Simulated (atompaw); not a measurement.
Building the PAW (atompaw) potential for terbium (PBE, scalar-relativistic).

- Element: Tb (Z = 65)
- Generator: atompaw 4.2.0.5
- Type: PAW
- Functional: PBE
- Relativity: scalar-relativistic
- Frozen core: [Xe] 4f8
- Valence charge: 3
- Reference configuration: 5d1 6s2 6p0
- Partial waves: 6s (bound): rc 3.00 bohr; 6s channel at 3.5 Ry: rc 3.00 bohr; 6p (bound, empty): rc 3.00 bohr; 6p channel at 0.25 Ry: rc 3.00 bohr; 5d (bound): rc 3.00 bohr; 5d channel at 1.4 Ry: rc 3.00 bohr
- Local potential: troulliermartins scheme with l = 3 at 0.5 Ry, radius 2.20 bohr
- Core correction: smooth core density matched at 2.95 bohr
- Augmentation charge: besselshape compensation charge, radius 2.40 bohr; PAW radius 3.00 bohr; waves and projectors: custom polynom2 7 10 vanderbiltortho

All-electron outer shells of the reference configuration (PBE, scalar-relativistic, ld1.x):

```
shell  level (eV)  outermost node (bohr)  outermost maximum (bohr)
   5p      -27.89                   0.69                      1.33
   4f       -8.97                      –                      0.55
   6s       -4.19                   1.57                      3.32
   5d       -2.42                   0.77                      1.94
   6p       -1.33                   1.89                      4.54
```

(1) Does this generation succeed?

Answers

(1) No. atompaw 4.2.0.5 stopped with "atompaw: The overlap operator has at least one negative eigenvalue!": the overlap operator built from these waves and projectors is not positive definite.

The atompaw run behind this lasted 16 s of wall time on one thread (processor not recorded).
